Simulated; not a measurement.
No41+, configuration [Kr] 4d10 4f14 5s1.

All-electron calculation, scalar-relativistic Kohn-Sham, SCAN, spin-polarised, spherical densities, finite nucleus; open shells are filled with parallel spins first (spin-orbit coupling, left out, can overturn this in heavy ions); meta-GGA in the generalised Kohn-Sham scheme; Fermi nuclear charge, rms radius 5.9 fm (estimated from 0.836 A^(1/3) + 0.57 fm). Program: a radial shooting solver on a logarithmic mesh with Libxc functionals.

Energy parts (hartree):
total: -35662.6241
kinetic: 44256.6867
electron-nucleus: -88895.7597
Hartree: 9489.6063
exchange-correlation: -513.1574

Orbitals (lengths in bohr, moments of r in powers of bohr; r(max) is where P^2 peaks):
orbital,occ.,eigenvalue (hartree),<1/r>,<r>,r(max)
1s up,1,-5570.926,149.8,0.01161,0.006631
1s down,1,-5570.892,149.8,0.01161,0.006631
2s up,1,-1130.616,35.44,0.04866,0.04080
2s down,1,-1130.598,35.44,0.04866,0.04081
2p up,3,-910.9461,27.65,0.04688,0.03610
2p down,3,-910.9262,27.65,0.04688,0.03610
3s up,1,-333.9980,12.93,0.1257,0.1163
3s down,1,-333.9877,12.93,0.1257,0.1163
3p up,3,-274.1260,10.79,0.1324,0.1218
3p down,3,-274.1151,10.79,0.1324,0.1218
3d up,5,-230.4137,9.860,0.1212,0.1002
3d down,5,-230.3966,9.860,0.1212,0.1002
4s up,1,-126.9179,5.719,0.2673,0.2569
4s down,1,-126.8896,5.718,0.2673,0.2570
4p up,3,-107.0918,4.908,0.2906,0.2788
4p down,3,-107.0645,4.909,0.2906,0.2788
4d up,5,-90.13025,4.452,0.2975,0.2799
4d down,5,-90.09266,4.454,0.2972,0.2799
4f up,7,-73.54654,4.137,0.2819,0.2365
4f down,7,-73.50535,4.140,0.2816,0.2364
5s up,1,-63.67838,2.931,0.4991,0.4976

The highest occupied level is 5s up at -1732.8 eV. The density falls to 0.001 e/bohr^3 at r = 1.05 bohr. The electron density at the nucleus is 1.634e+07 e/bohr^3 (large components only). The spin density at the nucleus is 26276 e/bohr^3 (1s 77, 2s 32, 3s 59, 4s 45, 5s 26063).

Empty levels of this run are not shown, since the potential may be unsettled where no density lies.

Time and hardware: the calculation behind this took 0.23 s (wall time) on one thread (processor not recorded).
